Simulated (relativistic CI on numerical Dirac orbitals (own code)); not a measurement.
## Bh: what numerical and physical settings do to a radial Dirac CI calculation

Reference input:

```
atom Bh  Z=107  charge=0  electrons=107
nucleus A=270  rms_radius_fm=5.9733
hamiltonian dirac-coulomb  breit=on  qed=on  c_scale=1
orbitals kli  potential=per-configuration
slater_scale 1
correlation none
mixing on
grid step=0.0125 r_max=393.8
scf mixing=0.4 start=green max_iterations=150 tolerance=2e-08 node_fill=0.05
configurations
  [Rn] 5f14 6d5 7s2
  [Rn] 5f14 6d6 7s
  [Rn] 5f14 6d7
  [Rn] 5f14 6d4 7s2 7p
  [Rn] 5f14 6d4 7s2 8s
end
```

Computed lowest total energy -41655.70847 Ha, first excitation 7722.2 cm⁻¹, 65 SCF steps. Runs with settings changed; * marks those that are bad on purpose (the QED terms keep the true α when c is scaled):

| Changed | Outcome | Lowest level | ΔE (Ha) | First excitation (cm⁻¹) | SCF steps | Message |
| --- | --- | --- | --- | --- | --- | --- |
| speed of light × 0.8, SCF mixing 0.1, grid step 0.02 | converged | 6d4 7s2 7p 6F°_1/2 | -6200 | 2286.5 | 166 |  |
| Breit term off, grid step 0.02 | converged | 6d5 7s2 6S_5/2 | -66.4 | 7022.6 | 65 |  |
| end of the grid at 1181.4 bohr, QED terms off | converged | 6d5 7s2 6S_5/2 | -47.8 | 7607.3 | 65 |  |
| speed of light × 1.25, nuclear radius 7.7653 fm, SCF mixing 0.9 | converged | 6d5 7s2 6S_5/2 | 2250 | 4063.9 | 93 |  |
| nuclear radius 59.7332 fm * | converged | 6d5 7s2 6S_5/2 | 1180 | 10047.8 | 62 |  |
| SCF mixing 0.001 * | converged | 6d5 7s2 6S_5/2 | -2.79e-08 | 7722.2 | 230 |  |

With so few configurations and no correlation, terms lie too far apart (by 10 to 50 % near neutrality), their order can be wrong, and levels of other configurations are missing.
